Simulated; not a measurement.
Two members of one family (Oligo(selenophene)), computed with an electronic-structure code in the gas phase. The two geometries come from different levels. Binding counts from free atoms in the multiplicity of their measured ground term, without zero-point energy. Sets without diffuse functions give affinities that are too small. A dash marks a value that wasn't run or was left out as unsound. The structures are stationary points that may keep the symmetry of their start.

First: c1c[se]c(-c2ccc(-c3ccc(-c4ccc(-c5ccc(-c6ccc(-c7ccc[se]7)[se]6)[se]5)[se]4)[se]3)[se]2)c1 (singlet, charge 0, PBE-D4/def2-SVP geometry).

```xyz
51

C     1.4863  -10.6691    7.1290
C     0.4693  -10.0090    7.7874
Se    0.0588   -8.3872    6.9575
C     1.4052   -8.7749    5.6814
C     1.7184   -7.8837    4.5920
C     2.7139   -8.0278    3.6256
C     2.8049   -6.9959    2.6641
C     1.8858   -5.9520    2.7951
C     1.7486   -4.7829    1.9713
C     2.4771   -4.4504    0.8263
C     2.1327   -3.2295    0.2058
C     1.1056   -2.4984    0.8076
C     0.5371   -1.2430    0.4174
C    -0.5021   -0.5273    1.0161
C    -0.8525    0.6944    0.4003
C    -0.1171    1.0433   -0.7348
C    -0.2403    2.2057   -1.5632
C     0.4829    2.5539   -2.7066
C     0.1301    3.7782   -3.3161
C    -0.9000    4.4957   -2.7054
C    -1.4751    5.7526   -3.0828
C    -2.4971    6.4749   -2.4651
C    -2.8500    7.7025   -3.0706
C    -2.1352    8.0460   -4.2185
C    -2.2870    9.2272   -5.0315
C    -3.2400   10.2366   -4.9018
C    -3.1496   11.2949   -5.8503
C    -2.1273   11.1738   -6.7695
Se   -1.1350    9.6166   -6.4858
Se   -0.8738    6.6920   -4.6196
Se   -1.5287    3.5492   -1.1834
Se    1.1738   -0.3009   -1.1041
Se    0.4774   -3.4266    2.3400
Se    0.7582   -6.2818    4.2815
C     1.9990  -10.0001    5.9810
H     1.8702  -11.6418    7.4684
H    -0.0732  -10.3296    8.6845
H     3.3911   -8.8938    3.6197
H     3.5558   -7.0062    1.8620
H     3.2668   -5.1072    0.4333
H     2.6376   -2.8685   -0.7031
H    -1.0150   -0.9026    1.9153
H    -1.6563    1.3394    0.7850
H     1.2793    1.9059   -3.1019
H     0.6329    4.1527   -4.2206
H    -2.9909    6.1053   -1.5541
H    -3.6339    8.3555   -2.6613
H    -4.0132   10.2067   -4.1223
H    -3.8433   12.1479   -5.8538
H    -1.8688   11.8585   -7.5855
H     2.8069  -10.4193    5.3643
```

```csv
level,HOMO (eV),LUMO (eV),gap (eV),vertical IE (eV),vertical EA (eV),vertical triplet (eV),binding per atom (eV)
PBE-D4/def2-SVP,-4.33,-3.08,1.25,5.61,1.90,1.15,5.36
r2SCAN-D4/def2-SVP,-4.50,-3.16,1.34,–,–,–,5.15
PBE0-D4/def2-SVP,-5.05,-2.66,2.39,5.92,1.87,1.36,5.21
```

Second: C32H18Se8 (singlet, charge 0, r2SCAN-D4/def2-SVP geometry).

```xyz
58

C    10.7555   10.1288    1.1890
C    11.8505    9.3309    0.9678
Se   11.3550    7.5668    0.6567
C     9.5590    8.0980    0.8871
C     8.4599    7.1744    0.7872
C     7.1059    7.4485    0.9315
C     6.2334    6.3502    0.7836
C     6.8312    5.1254    0.5108
C     6.2221    3.8479    0.3100
C     6.8263    2.6262    0.0331
C     5.9630    1.5243   -0.1146
C     4.6048    1.7904    0.0326
C     3.5172    0.8631   -0.0670
C     3.5901   -0.5045   -0.3182
C     2.3605   -1.1886   -0.3672
C     1.2201   -0.4191   -0.1559
C    -0.1480   -0.8257   -0.1442
C    -1.2858   -0.0547    0.0691
C    -2.5159   -0.7377    0.0209
C    -2.4471   -2.1035   -0.2349
C    -3.5134   -3.0493   -0.3414
C    -3.4482   -4.4144   -0.5975
C    -4.6804   -5.0949   -0.6442
C    -5.8152   -4.3210   -0.4282
C    -7.1873   -4.7233   -0.4142
C    -8.3199   -3.9493   -0.1970
C    -9.5531   -4.6302   -0.2438
C    -9.4890   -5.9925   -0.4994
C   -10.5605   -6.9417   -0.6057
C   -10.4960   -8.3025   -0.8605
C   -11.7432   -8.9814   -0.9054
C   -12.8425   -8.1886   -0.6898
Se  -12.3631   -6.4177   -0.3879
Se   -7.6888   -6.5211   -0.7126
Se   -5.3164   -2.5219   -0.1281
Se   -0.6418   -2.6261   -0.4457
Se    1.7154    1.3827    0.1313
Se    4.3478    3.6235    0.3996
Se    8.7079    5.3394    0.4310
C     9.5031    9.4593    1.1484
H    10.8445   11.2002    1.3857
H    12.9001    9.6247    0.9536
H     6.7433    8.4564    1.1460
H     5.1479    6.4484    0.8748
H     7.9123    2.5342   -0.0620
H     6.3306    0.5198   -0.3354
H     4.5463   -1.0118   -0.4674
H     2.2968   -2.2632   -0.5567
H    -1.2202    1.0204    0.2627
H    -3.4734   -0.2326    0.1734
H    -2.4915   -4.9226   -0.7526
H    -4.7486   -6.1691   -0.8392
H    -8.2508   -2.8748   -0.0021
H   -10.5089   -4.1213   -0.0866
H    -9.5404   -8.8133   -1.0153
H   -11.8254  -10.0535   -1.0975
H   -13.8903   -8.4888   -0.6785
H     8.5544    9.9768    1.3108
```

Task: Estimate how these quantities change from the first to the second (second minus first).

Result: 
| level | Δ HOMO (eV) | Δ LUMO (eV) | Δ gap (eV) | Δ vertical IE (eV) | Δ vertical EA (eV) | Δ vertical triplet (eV) | Δ binding per atom (eV) |
| --- | --- | --- | --- | --- | --- | --- | --- |
| PBE-D4/def2-SVP | 0.02 | -0.02 | -0.04 | -0.11 | 0.10 | -0.03 | 0.02 |
| r2SCAN-D4/def2-SVP | 0.02 | -0.02 | -0.04 | – | – | – | 0.02 |
| PBE0-D4/def2-SVP | 0.03 | -0.03 | -0.05 | -0.08 | 0.08 | 0.00 | 0.02 |

Wall times: PBE-D4/def2-SVP single point (8 runs, 51 to 58 atoms), 5.5 to 55 s each on one NVIDIA H100 GPU, with 4 to 5 threads; r2SCAN-D4/def2-SVP single point (2 runs, 51 to 58 atoms), 4.7 to 29 s each on one NVIDIA H100 GPU, with 4 to 5 threads; PBE0-D4/def2-SVP single point (8 runs, 51 to 58 atoms), 6.5 to 68 s each on one NVIDIA H100 GPU, with 4 to 5 threads; r2SCAN-D4/def2-SVP relaxation (58 atoms), 53 s on one NVIDIA H100 GPU, with 4 threads; PBE-D4/def2-SVP relaxation (51 atoms), 99 s on one NVIDIA H100 GPU, with 5 threads. They ran on one NVIDIA H100 GPU, with 4 to 5 threads of AMD EPYC 7R13. Launch command of the longest: `dft run in.yaml --threads 5 --pin off --events-out ev --progress --plain --max-ram 66560MiB --backend cuda --devices 0, --max-vram 37GiB`. This isn't a like-for-like benchmark. The hosts and some GPUs were shared, and the program was a development build.
